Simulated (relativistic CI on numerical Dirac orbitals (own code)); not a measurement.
Level scheme of Cm⁶⁺

These numbers are calculated, not measured: Dirac-Coulomb-Breit CI, separate exchange-only KLI orbitals for each configuration, model QED (radiative potential, 1s self-energy scaled to tabulated hydrogen-like ionisation energies), valence Slater integrals scaled by 0.75 (own radial code, finite nucleus).

Configurations in the expansion (outside the closed core [Rn]): 5f4.

The lowest level is 5f4 5I_4, with 73 % of that term; Hund's rules for 5f4 give 5I with J = 4, in agreement.

```csv
No.,Configuration,Term,J,E (eV),%,Next component (%),Lifetime (s),jj configuration (%)
1,5f4,5I,4,0.0000,73,22 3H,,5f5/2^4 (69)
2,5f4,5I,5,0.9076,87,11 3H,4.98e-02,5f5/2^3 5f7/2 (83)
3,5f4,5F,2,1.4413,26,25 3F,2.42e+02,5f5/2^4 (87)
4,5f4,5I,6,1.5893,78,14 3K,1.03e-01,5f5/2^3 5f7/2 (49)
5,5f4,5F,1,1.9803,74,23 3D,3.23e-01,5f5/2^3 5f7/2 (92)
6,5f4,3G,4,1.9979,28,15 5I,2.99e-02,5f5/2^3 5f7/2 (65)
7,5f4,5I,7,2.0405,51,31 3K,4.97e-01,5f5/2^3 5f7/2 (57)
8,5f4,5F,3,2.3247,53,26 3G,1.09e-01,5f5/2^3 5f7/2 (89)
9,5f4,3K,8,2.3652,34,29 5I,2.63e+00,5f5/2^3 5f7/2 (69)
10,5f4,5G,2,2.4404,53,19 5F,1.46e-01,5f5/2^3 5f7/2 (86)
11,5f4,5G,3,2.5633,52,17 3G,4.74e-02,5f5/2^3 5f7/2 (94)
12,5f4,5S,2,2.6037,47,28 3P,1.77e-01,5f5/2^3 5f7/2 (73)
13,5f4,3K,6,2.8664,74,17 5I,1.83e-02,5f5/2^2 5f7/2^2 (63)
14,5f4,3G,5,2.9904,31,22 5F,5.04e-02,5f5/2^3 5f7/2 (61)
15,5f4,3L,7,3.0910,52,36 5I,2.74e-02,5f5/2^2 5f7/2^2 (46)
16,5f4,5F,4,3.2167,64,9 5G,3.48e-02,5f5/2^2 5f7/2^2 (68)
17,5f4,3M,8,3.3507,41,40 5I,4.36e-02,5f5/2^2 5f7/2^2 (48)
18,5f4,5D,0,3.6163,53,44 3P,4.29e+00,5f5/2^4 (77)
19,5f4,5G,4,3.6716,60,25 3H,1.46e-02,5f5/2^2 5f7/2^2 (81)
20,5f4,5F,2,3.7413,35,25 1D,1.84e-02,5f5/2^2 5f7/2^2 (84)
21,5f4,3G,3,3.7866,51,26 5G,2.06e-02,5f5/2^2 5f7/2^2 (91)
22,5f4,5F,5,3.9037,49,21 5G,4.57e-02,5f5/2^2 5f7/2^2 (56)
23,5f4,3P,1,4.0076,58,22 3D,2.35e-02,5f5/2^2 5f7/2^2 (90)
24,5f4,3F,2,4.0352,34,30 1D,2.41e-02,5f5/2^2 5f7/2^2 (72)
25,5f4,3I,5,4.0936,50,22 1H,2.35e-02,5f5/2^2 5f7/2^2 (58)
26,5f4,3F,4,4.2311,43,18 5D,3.36e-02,5f5/2^2 5f7/2^2 (62)
27,5f4,3L,8,4.2340,66,29 1L,5.51e-02,5f5/2^2 5f7/2^2 (93)
28,5f4,3M,9,4.2666,65,35 3L,3.92e-02,5f5/2^2 5f7/2^2 (98)
29,5f4,5D,1,4.2802,78,21 3P,1.17e-01,5f5/2^3 5f7/2 (86)
30,5f4,3D,3,4.2832,41,27 3F,4.91e-02,5f5/2^2 5f7/2^2 (79)
31,5f4,3H,5,4.3343,46,42 5G,2.94e-02,5f5/2^2 5f7/2^2 (60)
32,5f4,5G,6,4.3546,52,31 3H,5.16e-02,5f5/2^2 5f7/2^2 (56)
33,5f4,3P,0,4.3810,88,11 5D,8.06e-02,5f5/2^2 5f7/2^2 (96)
34,5f4,3F,2,4.5589,47,23 5G,1.18e-02,5f5/2^2 5f7/2^2 (92)
35,5f4,3F,4,4.5748,39,23 1G,3.79e-02,5f5/2^3 5f7/2 (57)
36,5f4,3K,7,4.5865,53,31 3L,1.10e-02,5f5/2 5f7/2^3 (74)
37,5f4,3I,6,4.5998,53,34 3H,6.24e-02,5f5/2^2 5f7/2^2 (77)
38,5f4,3M,8,4.8035,33,26 3K,1.49e-02,5f5/2 5f7/2^3 (52)
39,5f4,5D,2,4.8310,76,10 3P,7.57e-02,5f5/2^2 5f7/2^2 (58)
40,5f4,3I,7,4.8913,57,28 1K,4.00e-02,5f5/2^2 5f7/2^2 (80)
41,5f4,3H,6,5.0503,52,23 1I,2.51e-02,5f5/2^2 5f7/2^2 (54)
42,5f4,3G,4,5.0837,56,14 3H,1.47e-02,5f5/2 5f7/2^3 (61)
43,5f4,3M,10,5.1172,78,22 1N,2.51e-01,5f5/2^2 5f7/2^2 (75)
44,5f4,5D,3,5.1884,40,23 3D,4.41e-02,5f5/2^2 5f7/2^2 (56)
45,5f4,3F,3,5.4690,65,12 3G,1.90e-02,5f5/2 5f7/2^3 (47)
```

Energies count from the lowest computed level; lifetimes are radiative, by E1, M1, E2, M2 decay to levels of this space only. Filled j subshells are mostly left out of the jj labels.

The mean weight of the leading LS term, summed over parents, in these 45 levels is 54 %, and that of the leading jj configuration (from the same eigenvectors) 72 %, so jj coupling describes them better and the LS labels are nominal.

One configuration and one scale for all Slater integrals: terms of lower spin can come out thousands of cm⁻¹ low, and their order can be wrong.

LS names give the leading component of a level, which can be under half, so a name can repeat, a term be missing and a line seem to break the LS rules.

The calculation behind this took 0.27 s of wall time on one thread (processor not recorded).
